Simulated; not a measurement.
All-electron atom: Rg1.5+ in [Rn] 5f14 7s(up 0.5, down 0.5) 6d(up 4.5, down 4) (fractional occupations, a model configuration).

Calculated with a radial shooting solver on a logarithmic mesh with Libxc functionals: scalar-relativistic Kohn-Sham, PBE, spin-polarised, spherical densities, finite nucleus; Fermi nuclear charge, rms radius 6.05 fm (estimated from 0.836 A^(1/3) + 0.57 fm).

Energy parts (Ry):
part                        energy
total                  -91560.7901
kinetic                120208.8415
electron-nucleus      -243040.6630
Hartree                 32611.7470
exchange-correlation    -1340.7155

Orbitals (lengths in bohr, moments of r in powers of bohr; r(max) is where P^2 peaks; r(90%) holds 90 % of the orbital's charge):
orbital	occ.	eigenvalue (Ry)	r(max)	<r>	<1/r>	r(90%)
1s down	1	-13780.77	0.005403	0.009982	182.7	0.0190
1s up	1	-13780.77	0.005403	0.009982	182.7	0.0190
2s up	1	-2793.231	0.03492	0.04190	43.15	0.0663
2s down	1	-2793.230	0.03492	0.04190	43.15	0.0663
2p up	3	-2113.019	0.03224	0.04205	30.99	0.0692
2p down	3	-2113.018	0.03224	0.04205	30.99	0.0692
3s up	1	-747.0815	0.1010	0.1093	15.41	0.161
3s down	1	-747.0810	0.1010	0.1093	15.41	0.161
3p up	3	-565.3572	0.1092	0.1187	12.12	0.178
3p down	3	-565.3566	0.1092	0.1187	12.12	0.178
3d up	5	-452.7422	0.09050	0.1095	10.92	0.169
3d down	5	-452.7412	0.09050	0.1095	10.92	0.169
4s up	1	-212.6181	0.2238	0.2332	6.739	0.333
4s down	1	-212.6170	0.2238	0.2332	6.739	0.333
4p up	3	-153.7957	0.2499	0.2612	5.502	0.376
4p down	3	-153.7947	0.2499	0.2612	5.502	0.376
4d up	5	-110.9352	0.2526	0.2697	4.924	0.397
4d down	5	-110.9340	0.2526	0.2697	4.924	0.397
4f up	7	-70.83441	0.2131	0.2564	4.566	0.390
4f down	7	-70.83329	0.2131	0.2564	4.566	0.390
5s up	1	-55.08366	0.4468	0.4614	3.186	0.649
5s down	1	-55.08103	0.4468	0.4614	3.186	0.649
5p up	3	-35.58311	0.5109	0.5331	2.612	0.754
5p down	3	-35.58084	0.5109	0.5331	2.612	0.754
5d up	5	-20.06794	0.5624	0.6027	2.227	0.868
5d down	5	-20.06577	0.5624	0.6026	2.227	0.868
6s up	1	-10.47291	0.8908	0.9503	1.436	1.34
6s down	1	-10.46358	0.8906	0.9498	1.437	1.34
5f up	7	-5.86480	0.6256	0.7296	1.780	1.10
5f down	7	-5.86061	0.6256	0.7292	1.780	1.10
6p up	3	-5.33699	1.084	1.193	1.100	1.70
6p down	3	-5.31947	1.083	1.192	1.101	1.70
7s up	0.5	-1.60699	2.064	2.342	0.5421	3.37
6d up	4.5	-1.59388	1.422	1.726	0.7454	2.59
7s down	0.5	-1.59031	2.067	2.350	0.5402	3.39
6d down	4	-1.57224	1.422	1.728	0.7448	2.60

The highest occupied level is 6d down at -21.391 eV. Spin moment in Bohr magnetons: 0.5. The electron density at the nucleus is 3.697e+07 e/bohr^3 (large components only). Summed over all electrons, <r^2> = 64.91 bohr^2, which gives a Langevin (diamagnetic) susceptibility term of -51.4 x 10^-6 cm^3/mol. The spin density at the nucleus is -11.20 e/bohr^3 (1s -0.11, 2s -1.60, 3s 0.61, 4s 1.02, 5s 0.00, 6s -20.06, 7s 8.94).

Timing: the calculation behind this took 0.47 s of wall time on one thread (processor not recorded).
